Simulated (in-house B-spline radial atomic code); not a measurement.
Configurations of Fm III (Fm2+), with energies counted from [Rn] 5f12. Method: Dirac-Hartree-Fock, average of configuration, Fermi nucleus of rms radius 5.88517 fm. Calculated with a B-spline radial code for spherical atoms. Energies include first-order Breit, QED and recoil terms.

Occupations are held fixed; configurations that lie above the ionisation limit could autoionise.

```csv
configuration,E - E(ref) (eV),highest orbital,its <r> (bohr)
[Rn] 5f11 8p1,15.624,8p3/2,7.944
[Rn] 5f11 9s1,17.48,9s1/2,10.47
[Rn] 5f11 9p1,18.464,9p3/2,12.52
[Rn] 5f11 7g1,20.875,7g7/2,21.13
[Xe] 4f14 5d9 5f13 6s2 6p6,141.06,5f7/2,1.097
[Xe] 4f14 5d9 5f12 6s2 6p6 8p1,157.42,8p3/2,7.93
[Xe] 4f14 5d9 5f12 6s2 6p6 10p1,161.78,10p3/2,18.08
```

(1) Order these further configurations by energy, lowest first.
A. [Xe] 4f14 5d9 5f12 6s2 6p6 7g1
B. [Xe] 4f14 5d10 5f12 6s2 6p5 8s1
C. [Xe] 4f14 5d9 5f12 6s2 6p6 10g1
D. [Xe] 4f14 5d10 5f12 6s2 6p5 10s1
E. [Xe] 4f14 5d9 5f12 6s2 6p6 7p1

(2) How far above the reference does [Xe] 4f14 5d9 5f12 6s2 6p6 9g1 lie?

(3) How far above the reference does [Xe] 4f14 5d10 5f12 6s2 6p5 10g1 lie?

Results:

(1) B (36.489 eV), D (42.264 eV), E (150.87 eV), A (162.68 eV), C (163.96 eV).

(2) 163.67 eV; its least bound orbital is 9g7/2 with <r> = 37.11 bohr.

(3) 44.979 eV; its least bound orbital is 10g7/2 with <r> = 46.6 bohr.

Run times: 15 timed runs behind this needed 2.3 to 12 s of wall time each (median 3.4 s), on one thread (processor not recorded).
